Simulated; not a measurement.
Reactions of CH4AlGaOS (`[AlH2][O][GaH][CH]=S`).

Gas-phase electronic energies from the program, PBE0-D4/def2-TZVP geometries. CCSD(T)/CBS is the MP2 limit (def2-TZVPP, def2-QZVPP) plus CCSD(T) − MP2 in def2-TZVPP, frozen cores. This one scheme is used for every species, atoms too. For atomizations the MP2-based limit and the directly extrapolated one differ by several kJ/mol either way, and by 10 to 25 for some Ge, Se and Sn compounds, so smaller differences from it don't rank the levels. Double bonds are as drawn, so ΔE can hold a change between cis and trans. DFT in def2-TZVPP. Open shells (•) are unrestricted, without spin–orbit coupling. Spin–orbit coupling would lower the free atoms: a little for Al, C, O, S; clearly for Ga. For Ga, Ge, Se outer-core shells are correlated without core-valence functions, so the limit isn't a true one: a few kJ/mol of doubt a bond, and 10 to 20 or more in all where bonds break to atoms. Scalar relativity is left out up to krypton. Each species was taken in one conformer, which may not be the lowest. Close contacts that the SMILES don't draw, and that count in the energies: Se···Al 2.66 Å in `[AlH2][O]C[SeH]`.

| reaction | CCSD(T)/CBS(def2) (kJ/mol) |
| --- | --- |
| `[AlH2][O][GaH][CH]=S` + H₂O → `[OH][GaH][CH]=S` + `[OH][AlH2]` | 15 |
| `[AlH2][O][GaH][CH]=S` + `C=C(O)[SiH3]` → `C=C([SiH3])OC=S` + `[AlH2][O][GaH2]` | 22 |
| `[AlH2][O][GaH][CH]=S` + `C/C=C/N` → `C/C=C\[NH][AlH2]` + `[OH][GaH][CH]=S` | 47 |
| `[AlH2][O][GaH][CH]=S` + SiH₄ → `[AlH2][O][GaH][SiH3]` + `C=S` | -16 |
| `[AlH2][O][GaH][CH]=S` + `OC[SeH]` → `[AlH2][O]C[SeH]` + `[OH][GaH][CH]=S` | -5 |
| `[AlH2][O][GaH][CH]=S` + `OP[SiH3]` → `O[P]([AlH2])[SiH3]` + `[OH][GaH][CH]=S` | ? |
| `[AlH2][O][GaH][CH]=S` + `BBO` → `BB[O][AlH2]` + `[OH][GaH][CH]=S` | 15 |
| `[AlH2][O][GaH][CH]=S` + `CCS` → `S=CCCS` + `[AlH2][O][GaH2]` | 22 |
| `[AlH2][O][GaH][CH]=S` + `[CH3][GeH2][CH3]` → `[CH3][GeH2][CH2][AlH2]` + `[OH][GaH][CH]=S` | ? |
| `[AlH2][O][GaH][CH]=S` → Al• + C• + Ga• + 4 H• + O• + S• | ? |

**Question.** Fill in the missing values. (Estimate.)

**Answer.** The calculation gave: `[AlH2][O][GaH][CH]=S` + `OP[SiH3]` → `O[P]([AlH2])[SiH3]` + `[OH][GaH][CH]=S`: +109.5 kJ/mol; `[AlH2][O][GaH][CH]=S` + `[CH3][GeH2][CH3]` → `[CH3][GeH2][CH2][AlH2]` + `[OH][GaH][CH]=S`: +145.2 kJ/mol; `[AlH2][O][GaH][CH]=S` → Al• + C• + Ga• + 4 H• + O• + S•: +2868.7 kJ/mol.

Largest T1 diagnostic: 0.018, for Al•.

Wall-clock times of runs on species here (3 to 13 atoms): PBE0-D4/def2-TZVPP single point (22 runs), 0.2 to 6 s each on 2 to 4 threads; CCSD(T)/def2-QZVPP single point (5 runs), 1.4 to 30 s each on 2 threads, plus one NVIDIA H100 GPU for one of the runs; MP2/def2-QZVPP single point (17 runs), 6.5 to 45 s each on 2 to 4 threads; PBE0-D4/def2-TZVP relaxation (22 runs), 0.8 s to 3.3 min each on 2 to 4 threads; CCSD(T)/def2-TZVPP single point (22 runs), 0.3 s to 9.9 min each on 2 to 4 threads, plus one NVIDIA H100 GPU for one of the runs; PBE0-D4/def2-TZVP vibrational analysis (18 runs), 0.8 s to 4.2 min each on 2 to 4 threads. They ran on various Arm Neoverse and Intel Xeon processors (where recorded). Some hosts and some GPUs were shared, and the program was a development build.
